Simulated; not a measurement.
Pu LXXVI, 19 electrons, occupied as [Ar] 3d1.

Calculated with a radial shooting solver on a logarithmic mesh with Libxc functionals: Dirac Kohn-Sham, relativistic LDA (MacDonald-Vosko exchange, VWN5 correlation), spin-unpolarised, spherical densities, finite nucleus; open shells fill j = l - 1/2 first; Fermi nuclear charge, rms radius 5.8948 fm.

Energy parts (eV):
total: -619647.71
kinetic: 798643.65
electron-nucleus: -1473356.34
Hartree: 59874.34
exchange-correlation: -4809.36

Orbitals (lengths in bohr, moments of r in powers of bohr; r(max) is where P^2 peaks):
| orbital | occ. | eigenvalue (eV) | r(max) | small-component weight |
|---|---|---|---|---|
| 1s1/2 | 2 | -127379.3 | 0.007867 | 1.33e-01 |
| 2s1/2 | 2 | -29094.22 | 0.04709 | 3.18e-02 |
| 2p1/2 | 2 | -28388.21 | 0.03339 | 3.19e-02 |
| 2p3/2 | 4 | -24138.25 | 0.04244 | 2.69e-02 |
| 3s1/2 | 2 | -11365.46 | 0.1290 | 1.22e-02 |
| 3p1/2 | 2 | -11093.38 | 0.1186 | 1.22e-02 |
| 3p3/2 | 4 | -9966.337 | 0.1348 | 1.08e-02 |
| 3d3/2 | 1 | -9610.190 | 0.1019 | 1.06e-02 |
| 3d5/2 | 0 | -9368.195 | 0.1061 | 1.02e-02 |
| 4s1/2 | 0 | -5935.671 | 0.2605 | 6.23e-03 |
| 4p1/2 | 0 | -5817.517 | 0.2525 | 6.17e-03 |
| 4p3/2 | 0 | -5380.117 | 0.2760 | 5.67e-03 |

The highest occupied level is 3d3/2 at -9610.2 eV. For comparison, the ionisation energy in NIST's Atomic Spectra Database is 9700 eV (theoretical). In exact Kohn-Sham theory the highest level is minus the ionisation energy; the functional's error, spin-orbit coupling or QED terms that a run lacks, the filling of open shells and the uncertainty of a tabulated value can all part the two.

Beside tabulated values, note that spin-unpolarised runs miss the spin-polarisation part of the exchange energy of open shells.

Cost: the calculation behind this took 0.06 s (wall time) on one thread (processor not recorded).
